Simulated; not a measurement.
Neutral curium, 96 electrons, occupied as [Rn] 5f7 6d1 7s2. All-electron calculation, Dirac Kohn-Sham, LDA (Slater exchange, Perdew-Wang correlation), spin-unpolarised, spherical densities, finite nucleus; open shells fill j = l - 1/2 first; Fermi nuclear charge, rms radius 5.8153 fm. Program: a radial shooting solver on a logarithmic mesh with Libxc functionals.

Unscreened Slater integrals over Kohn-Sham orbitals (hartree). Large and small components are both included. Empty in this configuration: 6d5/2.

integral            value
F0(6d3/2,6d3/2)   0.29969
F2(6d3/2,6d3/2)   0.14979
F0(6d3/2,7s1/2)   0.25840
G2(6d3/2,7s1/2)   0.10221
F0(6d3/2,5f7/2)   0.38498
F2(6d3/2,5f7/2)   0.11750
G3(6d3/2,5f7/2)  0.052241
G5(6d3/2,5f7/2)  0.038496
F0(6d3/2,5f5/2)   0.38677
F2(6d3/2,5f5/2)   0.11451
G1(6d3/2,5f5/2)  0.067629
G3(6d3/2,5f5/2)  0.048646
F0(6d3/2,6d5/2)   0.28663
F2(6d3/2,6d5/2)   0.14206
G2(6d3/2,6d5/2)   0.14160
G4(6d3/2,6d5/2)  0.091232
F0(7s1/2,7s1/2)   0.23623
F0(7s1/2,5f7/2)   0.30015
G3(7s1/2,5f7/2)  0.017742
F0(7s1/2,5f5/2)   0.30101
G3(7s1/2,5f5/2)  0.016363
F0(7s1/2,6d5/2)   0.25057
G2(7s1/2,6d5/2)   0.10690
F0(5f7/2,5f7/2)   0.72599
F2(5f7/2,5f7/2)   0.35429
F4(5f7/2,5f7/2)   0.22935
F6(5f7/2,5f7/2)   0.16770
F0(5f7/2,5f5/2)   0.73771
F2(5f7/2,5f5/2)   0.36064
F4(5f7/2,5f5/2)   0.23369
G2(5f7/2,5f5/2)   0.36014
G4(5f7/2,5f5/2)   0.23343
G6(5f7/2,5f5/2)   0.17078
F0(5f7/2,6d5/2)   0.35839
F2(5f7/2,6d5/2)   0.10152
F4(5f7/2,6d5/2)  0.051604
G1(5f7/2,6d5/2)  0.059560
G3(5f7/2,6d5/2)  0.042516
G5(5f7/2,6d5/2)  0.031423
F0(5f5/2,5f5/2)   0.74992
F2(5f5/2,5f5/2)   0.36756
F4(5f5/2,5f5/2)   0.23848
F0(5f5/2,6d5/2)   0.35985
F2(5f5/2,6d5/2)  0.098661
F4(5f5/2,6d5/2)  0.049354
G1(5f5/2,6d5/2)  0.053981
G3(5f5/2,6d5/2)  0.039334
G5(5f5/2,6d5/2)  0.029280
F0(6d5/2,6d5/2)   0.27507
F2(6d5/2,6d5/2)   0.13616
F4(6d5/2,6d5/2)  0.087482

Run time: the run behind this took 8.4 s of wall time on one thread (processor not recorded).
